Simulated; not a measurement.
A set of 12 reactions (substitution), with CCSD(T)/CBS values in kJ/mol:

```csv
reaction,ΔE
`C[SiH](F)C=N` + `OC(S)S` → `CSC(O)S` + `N=C[SiH2]F`,57.2
`C=CN([SiH3])C=O` + `O[SiH2][SiH2]O` → `O=CO[SiH2][SiH2]O` + `C=CN[SiH3]`,-3.6
`C/C(S)=C/N` + H–F → `C/C(F)=C/N` + H₂S,40.9
`CCBBO` + `[OH][Ti]([F])([Cl])[SeH]` → `C[O][Ti]([F])([Cl])[SeH]` + `CBBO`,24.1
`S=C[NH][InH2]` + `OCS` → `S=COCS` + `[NH2][InH2]`,47.5
`[CH3][InH][CH2]F` + `[OH][GeH]([OH])[Cl]` → `C[O][GeH]([OH])[Cl]` + `F[CH2][InH2]`,86.4
`C/C=N/C` + H₂Se → `C/N=C/[SeH]` + CH₄,2.0
`CNC(C)=N` + `[OH][In]([OH])[SH]` → `C[O][In]([OH])[SH]` + `CC(=N)N`,45.1
`C[SiH](S)CCl` + `C[NH][AlH][NH2]` → `C[N](C)[AlH][NH2]` + `S[SiH2]CCl`,79.0
`BC[SiH2]F` + `[NH2][GeH3]` → `BC[NH][GeH3]` + `F[SiH3]`,114.6
`CC(C)O[SiH3]` + `[NH2][GaH][CH2]F` → `C[NH][GaH][CH2]F` + `CCO[SiH3]`,54.1
`CN[SiH](N)O` + `C[O][Sn]([OH])([F])[F]` → `C[O][Sn]([F])([F])[O]C` + `N[SiH](N)O`,18.6
```

Gas-phase electronic energies from the program, PBE0-D4/def2-TZVP geometries. CBS: MP2 limit from def2 TZ/QZ plus the TZ coupled-cluster correction, frozen cores. This one scheme is used for every species. Double bonds are as drawn, so ΔE can hold a change between cis and trans. DFT in def2-TZVPP. B3LYP here is the variant with VWN-RPA as its local correlation; programs differ in this. Elements past krypton have def2 core potentials. For Ga, Ge, In, Se, Sn, Ti outer-core shells are correlated without core-valence functions, which leaves a few kJ/mol of doubt a bond. Scalar relativity is left out up to krypton. One conformer a species, not always the lowest.

**Question.** Give the mean, mean absolute and largest difference (level minus CCSD(T)/CBS, kJ/mol) for: r2SCAN-D4, PBE0-D4, B3LYP-D4, ωB97X-V, ωB97M-V, B2PLYP, HF/def2-TZVPP, MP2/def2-TZVPP, SCS-MP2/def2-TZVPP, CCSD/def2-TZVPP, MP2/def2-QZVPP, SCS-MP2/def2-QZVPP, MP2/CBS(def2), CCSD/CBS(def2). (An estimate is asked.)

**Answer.** The calculation gave: 
```
             level  mean  mean absolute  largest
         r2SCAN-D4  -3.7            4.3    -12.9
           PBE0-D4  -2.0            3.4     -7.8
          B3LYP-D4  -5.6            5.6    -12.5
           ωB97X-V  -4.2            4.6    -15.8
           ωB97M-V  -2.1            3.6    -12.9
            B2PLYP  -4.3            4.5    -12.1
     HF/def2-TZVPP  -6.0           11.6    -32.1
    MP2/def2-TZVPP   1.5            3.2     11.9
SCS-MP2/def2-TZVPP  -2.0            2.2     -4.9
   CCSD/def2-TZVPP  -1.9            3.1    -11.0
    MP2/def2-QZVPP   2.8            4.1     15.1
SCS-MP2/def2-QZVPP  -0.6            1.5     -3.2
     MP2/CBS(def2)   3.8            5.0     17.8
    CCSD/CBS(def2)   0.3            1.7     -5.0
```

The largest T1 diagnostic in the set is 0.023, for `[OH][Ti]([F])([Cl])[SeH]` (customary mark 0.02).

CCSD(T)/CBS is a level of theory with its own doubt, and the functionals carry their triple-zeta basis error, so these figures describe this set and don't rank the functionals.

Wall times of runs on species here (2 to 15 atoms): PBE0-D4/def2-TZVPP single point (48 runs), 0.15 to 7.5 s each on 2 to 4 threads, plus one NVIDIA H100 GPU for 3 of the runs; r2SCAN-D4/def2-TZVPP single point (48 runs), 0.45 to 11 s each on 2 to 4 threads, plus one NVIDIA H100 GPU for 3 of the runs; CCSD(T)/def2-QZVPP single point (7 runs), 0.75 to 34 s each on 2 threads, plus one NVIDIA H100 GPU for 2 of the runs; wB97M-V/def2-TZVPP single point (48 runs), 0.55 to 24 s each on 2 to 4 threads, plus one NVIDIA H100 GPU for 3 of the runs; PBE0-D4/def2-TZVP relaxation (48 runs), 0.6 s to 2.2 min each on 2 to 4 threads, plus one NVIDIA H100 GPU for 7 of the runs; PBE0-D4/def2-TZVP vibrational analysis (31 runs), 1.2 s to 5.5 min each on 2 to 4 threads, plus one NVIDIA H100 GPU for 3 of the runs. They ran on various AMD EPYC, Arm Neoverse and Intel Xeon processors (where recorded). Some hosts and some GPUs were shared, and the program was a development build.
